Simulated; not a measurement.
All-electron atom: Ir3+ in [Xe] 4f14 5d6 (the NIST ground configuration).

Method: scalar-relativistic Kohn-Sham, PBE, spin-polarised, spherical densities, finite nucleus; open shells are filled with parallel spins first (spin-orbit coupling, left out, can overturn this in heavy ions); Fermi nuclear charge, rms radius 5.4032 fm; computed with a radial shooting solver on a logarithmic mesh with Libxc functionals.

Energy parts (eV):
| part | energy |
|---|---|
| total | -484963.70 |
| kinetic | 538927.66 |
| electron-nucleus | -1200867.64 |
| Hartree | 186369.49 |
| exchange-correlation | -9393.21 |

Orbitals (lengths in bohr, moments of r in powers of bohr; <r^-3> diverges for s and p1/2):
orbital  occ.  eigenvalue (eV)  <r^-3>      <r>
1s up       1        -76132.16       -  0.01744
1s down     1        -76132.17       -  0.01744
2s up       1        -13345.28       -  0.07362
2s down     1        -13345.00       -  0.07362
2p up       3        -11601.24   23040  0.06624
2p down     3        -11601.02   23040  0.06624
3s up       1        -3145.655       -   0.1905
3s down     1        -3145.560       -   0.1905
3p up       3        -2635.423    5218   0.1913
3p down     3        -2635.316    5218   0.1913
3d up       5        -2072.911   657.5   0.1733
3d down     5        -2072.717   657.5   0.1733
4s up       1        -696.0229       -   0.4234
4s down     1        -695.7622       -   0.4234
4p up       3        -528.6036    1238   0.4505
4p down     3        -528.3624    1238   0.4505
4d up       5        -322.7442   135.2   0.4785
4d down     5        -322.4628   135.2   0.4783
4f up       7         -94.0033   24.96   0.5359
4f down     7         -93.5446   25.08   0.5334
5s up       1        -130.3133       -   0.9784
5s down     1        -128.2190       -   0.9726
5p up       3         -87.1146   198.4    1.128
5p down     3         -84.4601   203.3    1.121
5d up       5         -38.1307   12.68    1.538
5d down     1         -35.0738   12.71    1.554

The highest occupied level is 5d down at -35.074 eV. The electron density at the nucleus is 1.948e+06 e/bohr^3 (large components only).

Cost: the run behind this took 0.27 s of wall time on one thread (processor not recorded).
